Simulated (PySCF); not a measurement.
# Frontier levels across methods

Species: C4H10SSi.
Numbering: `[CH2:1]=[CH:2][CH2:3][CH2:4][S:5][SiH3:6]` (hydrogens: H7, H8 on C1; H9 on C2; H10, H11 on C3; H12, H13 on C4; H14, H15, H16 on Si6)

Geometry (PBE0-D3(BJ)/def2-SVP, Å), atoms numbered from 1 in this order:
```xyz
16
C4H10SSi angstrom
C      2.8610   -0.2105   -0.1232
C      2.1149    0.8930   -0.2010
C      0.7103    1.0643    0.2918
C      0.0987   -0.1636    0.9390
S     -1.5646    0.1153    1.6507
Si    -2.7346    0.3612   -0.1249
H      3.8812   -0.2303   -0.5142
H      2.4945   -1.1361    0.3291
H      2.5488    1.7852   -0.6691
H      0.6763    1.9055    1.0068
H      0.0811    1.3946   -0.5553
H      0.0504   -1.0079    0.2335
H      0.7070   -0.4933    1.7948
H     -4.1570    0.2779    0.3137
H     -2.5161    1.6722   -0.8104
H     -2.4165   -0.7301   -1.0973
```

Basis pcSseg-1 throughout (PySCF), one geometry. One conformer (not necessarily the lowest) at the PBE0-D3(BJ)/def2-SVP geometry, without solvent, vibrations or thermal averaging.

How do the orbital energies, the gap and the dipole change with the method?

```tsv
method	kind	HOMO (eV)	LUMO (eV)	gap (eV)	μ (D)	SCF cycles
BLYP	GGA	-5.61	-0.70	4.91	1.34	15
B97-D	GGA	-5.76	-0.75	5.01	1.41	15
PBE	GGA	-5.79	-0.87	4.93	1.40	15
OPBE	GGA	-5.80	-0.74	5.06	1.46	15
KT3	GGA	-5.87	-0.79	5.08	1.38	15
KT2	GGA	-5.88	-0.89	4.99	1.40	15
LDA	LDA	-5.89	-1.10	4.79	1.41	14
BP86	GGA	-5.90	-0.96	4.94	1.42	15
B3LYP	global hybrid	-6.75	-0.08	6.67	1.43	13
B97-2	global hybrid	-6.77	0.09	6.86	1.50	12
PBE0	global hybrid	-7.01	0.11	7.11	1.50	13
mPW1PW91	global hybrid	-7.03	0.11	7.14	1.50	13
BHandHLYP	global hybrid	-8.06	1.13	9.19	1.52	12
CAM-B3LYP	range-separated hybrid	-8.29	1.23	9.52	1.47	12
wB97X-D	range-separated hybrid	-8.86	1.88	10.74	1.55	12
LC-wPBE	range-separated hybrid	-9.70	2.35	12.05	1.58	13
HF	Hartree–Fock	-9.76	3.51	13.27	1.67	10
```

The HOMO spans 4.14 eV, from BLYP down to HF, and the gap runs from 4.79 eV (LDA) to 13.27 eV (HF). Over the methods BLYP (0 %), B97-D (0 %), PBE (0 %), OPBE (0 %), KT3 (0 %), KT2 (0 %), LDA (0 %), BP86 (0 %), B3LYP (20 %), B97-2 (21 %), PBE0 (25 %), mPW1PW91 (25 %), BHandHLYP (50 %), HF (100 %), a straight line through the gap against the share of exact exchange rises by 0.83 eV for each 10 % (correlation coefficient 0.999). The dipole ranges from 1.34 D (BLYP) to 1.67 D (HF). This basis has no diffuse functions.

Timing: 15 timed runs behind this (inputs of 16 atoms) took 6.9 to 36 s of wall time each (median 21 s), on one thread (processor not recorded). For example: HF/pcSseg-1 NMR shielding, 6.9 s; B3LYP/pcSseg-1 NMR shielding, 17 s; BLYP/pcSseg-1 NMR shielding, 21 s; OPBE/pcSseg-1 NMR shielding, 21 s; KT2/pcSseg-1 NMR shielding, 27 s; LC-wPBE/pcSseg-1 NMR shielding, 36 s. Each time covers all that its run computed.
